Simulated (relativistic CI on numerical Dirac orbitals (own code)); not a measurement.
# Radial parameters of Np83+

Computed by Dirac-Coulomb-Breit CI, KLI orbitals optimised for each configuration, model QED, unscaled Slater integrals (own radial code, finite nucleus).

Slater integrals F^k, G^k are unscaled and averaged over j, outside the closed core 1s2; ζ comes from projecting the Hamiltonian with its Breit term on Σ l·s of the shell.

- 2s2.2p5.3s: ζ(2p) = 2.2162e+07, G^1(2p,3s) = 205260 cm⁻¹; <r>(2p) = 0.05067, <r^2>(2p) = 0.003176, <r>(3s) = 0.1329, <r^2>(3s) = 0.02033 (bohr units).
- 2s2.2p5.3p: ζ(2p) = 2.2162e+07, F^2(2p,3p) = 525060, G^0(2p,3p) = 221370, G^2(2p,3p) = 232570, ζ(3p) = 6.235e+06 cm⁻¹; <r>(2p) = 0.05068, <r^2>(2p) = 0.003178, <r>(3p) = 0.133, <r^2>(3p) = 0.02064 (bohr units).
- 2s2.2p5.3d: ζ(2p) = 2.218e+07, F^2(2p,3d) = 651370, G^1(2p,3d) = 604140, G^3(2p,3d) = 348610, ζ(3d) = 812220 cm⁻¹; <r>(2p) = 0.05068, <r^2>(2p) = 0.003178, <r>(3d) = 0.119, <r^2>(3d) = 0.01631 (bohr units).

Averages of the first 10 configurations, taken without configuration mixing, which lowers the lowest level and can move excited configurations by several eV; other configurations of the list can lie among them:

| Configuration | Parity | States | Average energy above the lowest level (eV) |
| --- | --- | --- | --- |
| 2s2.2p6 | even | 1 | 1.5 |
| 2s2.2p5.3s | odd | 12 | 14502.5 |
| 2s2.2p5.3p | even | 36 | 15493.6 |
| 2s2.2p5.3d | odd | 60 | 16251.8 |
| 2s.2p6.3s | even | 4 | 17967.8 |
| 2s.2p6.3p | odd | 12 | 18949.8 |
| 2s.2p6.3d | even | 20 | 19708.4 |
| 2s2.2p5.4s | odd | 12 | 20350.7 |
| 2s2.2p5.4p | even | 36 | 20756.9 |
| 2s2.2p5.4d | odd | 60 | 21064.3 |

The calculation behind this needed 1 s on one thread (processor not recorded).
